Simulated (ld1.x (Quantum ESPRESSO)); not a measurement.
# Pu (Z = 94): variants of one ultrasoft potential

Base potential:

```json
{
  "Element": "Pu (Z = 94)",
  "Generator": "ld1.x (Quantum ESPRESSO) 7.5",
  "Type": "ultrasoft",
  "Functional": "PBEsol",
  "Relativity": "scalar-relativistic",
  "Frozen core": "[Xe] 4f14 5d10",
  "Valence charge": "16",
  "Reference configuration": "5f6 6s2 6p6 6d0 7s1.5 7p0 (charge +0.5)",
  "Partial waves": "6s (bound): rcut 1.95, rcutus 2.20 bohr; 7s (bound): rcut 1.95, rcutus 2.20 bohr; 6p (bound): rcut 2.75, rcutus 3.15 bohr; 7p (bound, empty): rcut 2.75, rcutus 3.15 bohr; 6d (bound, empty): rcut 2.50, rcutus 3.45 bohr; 6d channel at 3.55 Ry: rcut 2.50, rcutus 3.45 bohr; 5f (bound): rcut 1.20, rcutus 1.30 bohr; 5f channel at 0.35 Ry: rcut 1.20, rcutus 1.30 bohr",
  "Local potential": "all-electron potential smoothed inside 2.70 bohr (lloc = -1)",
  "Core correction": "Bessel-smoothed model core inside 0.95 bohr",
  "Augmentation charge": "PSQ, inside the norm-conserving radii"
}
```

All-electron outer shells of the reference configuration (PBEsol, scalar-relativistic, ld1.x):

```
shell  level (eV)  outermost node (bohr)  outermost maximum (bohr)
   5p     -225.84                   0.39                      0.67
   5d     -108.86                   0.41                      0.76
   6s      -52.05                   0.75                      1.29
   6p      -25.40                   0.85                      1.56
   7s       -6.34                   1.69                      3.38
   5f       -4.94                   0.42                      0.99
   6d       -3.97                   1.03                      2.42
   7p       -2.89                   2.17                      4.74
```

Cutoffs, loose and tight: the cutoffs (Ry, on a coarse ladder) from which the occupation-weighted sum of valence levels, in a spherical-Bessel basis at the reference potential, stays within 10 and 1 mRy of its value at 400 Ry. They do not see the model core or the augmentation charge, which bear on the density cutoff. Test errors are all-electron minus pseudo excitation energies from the reference, over the configurations 5f6 6s2 6p6 6d0 7s2 7p0; 5f6 6s2 6p6 6d0 7s1 7p0; 5f6 6s2 6p6 6d0 7s0 7p0; 5f6 6s2 6p6 6d0.5 7s1.5 7p0; 5f5 6s2 6p6 6d1 7s1 7p0; 5f6 6s2 6p6 6d1 7s0 7p0; 5f6 6s2 6p6 6d0 7s1 7p1. A dash means not determined; rows that change the core or the reference have their own tests. The largest error is taken over the tests solved by every variant that gives reliable tests at all: 5f6 6s2 6p6 6d0 7s0 7p0; 5f6 6s2 6p6 6d0 7s1 7p0; 5f6 6s2 6p6 6d0 7s2 7p0; 5f6 6s2 6p6 6d0.5 7s1.5 7p0.

Cutoffs are not given where the Bessel-basis levels miss the radial ones by over 6 mRy, ghosts where they miss by over 20 mRy; a channel whose overlap is not positive is not tested.

A file whose overlap is not positive is unfit for use, and its test errors describe a broken file.

| change | outcome | bound ghosts | largest test error (meV) |
| --- | --- | --- | --- |
| base | generated, overlap not positive | not determined (overlap not positive) | -14 |
| wave 6d channel at 3.55 Ry: rcut 2.50, rcutus 3.45 bohr becomes 6d channel at 0.18 Ry: rcut 2.50, rcutus 3.45 bohr | generated, overlap not positive | not determined (overlap not positive) | -14 |
| core correction Bessel-smoothed model core inside 1.20 bohr | generated, overlap not positive | not determined (overlap not positive) | -14 |
| augmentation PSQ, radius 1.00 bohr | failed: chargeps: negative rho | – | – |
| waves 5f (bound): rcut 0.78, rcutus 0.82 bohr; 5f channel at 0.35 Ry: rcut 0.78, rcutus 0.82 bohr | generated, overlap not positive | not determined (overlap not positive) | -15 |
| reference 5f6 6s2 6p6 6d0 7s2 7p0 | generated, overlap not positive | not determined (overlap not positive) | +587 over the solved tests; test run stopped at test 4 of 7 (negative rho) |
| type TM; waves now 6p (bound): rc 3.15 bohr; 6d (bound): rc 3.45 bohr; 5f (bound): rc 1.30 bohr; 6s (bound): rc 2.20 bohr; local potential the s channel | failed: run_pseudo: Errors in PS-KS equation | – | – |

What comes out with this change to the base: waves 6s (bound): rcut 1.95, rcutus 2.34 bohr; 7s (bound): rcut 1.95, rcutus 2.34 bohr?

outcome: generated, overlap not positive; bound ghosts: not determined (overlap not positive); largest test error (meV): -133. A file whose overlap is not positive is unfit for use, and its test errors describe a broken file.

Time and hardware: 8 timed runs behind this (2 unconverged or failed) lasted 0.2 to 4.2 s of wall time each (median 2.9 s), on one thread (processor not recorded).
